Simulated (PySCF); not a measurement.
CH₅FO₂Si₂. Atoms are numbered in the order given.

```xyz
11

O      1.4178     1.5376     0.3007
C      1.3117     0.4494    -0.2164
O      2.3627    -0.3198    -0.5264
Si    -0.4411    -0.2061    -0.6275
F     -0.4179    -1.8182    -0.8768
Si    -1.7453     0.3434     1.2210
H      3.1627     0.1668    -0.2563
H     -0.8579     0.4532    -1.8940
H     -3.0909    -0.2898     1.1069
H     -1.8919     1.8243     1.2783
H     -1.0655    -0.1507     2.4518
```

Geometry: ωB97X-D3(BJ)/def2-SVP. The structure was generated by enumeration; whether it is a known compound was not checked. Other conformers were not sampled.

Level of theory: PBE/def2-TZVP in PySCF.

Atomic charges (e):

| atom | Löwdin | meta-Löwdin | IAO |
|---|---|---|---|
| O1 | 0.13 | -0.41 | -0.43 |
| C2 | -0.64 | [?] | 0.25 |
| O3 | 0.13 | [?] | -0.44 |
| Si4 | 0.13 | 0.75 | 0.87 |
| F5 | 0.01 | [?] | -0.51 |
| Si6 | 0.13 | 0.16 | 0.24 |
| H7 | 0.19 | 0.34 | 0.36 |
| H8 | -0.02 | -0.08 | -0.11 |
| H9 | -0.02 | [?] | -0.08 |
| H10 | -0.01 | [?] | -0.07 |
| H11 | -0.02 | [?] | -0.08 |

**Question.** Some entries are withheld; supply them. (An estimate is asked for; the answer gives what the named calculation found.)

**Answer.** 
- C2, meta-Löwdin: 0.28
- O3, meta-Löwdin: -0.42
- F5, meta-Löwdin: -0.48
- H9, meta-Löwdin: -0.05
- H10, meta-Löwdin: -0.04
- H11, meta-Löwdin: -0.05

Computed Mayer and Wiberg (Löwdin basis) orders of the bonds:
```csv
bond,Mayer,Wiberg
O1–C2,1.95,2.68
C2–O3,1.23,1.87
C2–Si4,0.88,1.01
Si4–F5,1.13,1.71
Si4–Si6,0.95,1.11
O3–H7,0.85,0.95
Si4–H8,0.90,0.89
Si6–H9,0.94,0.95
Si6–H10,0.93,0.95
Si6–H11,0.94,0.95
```
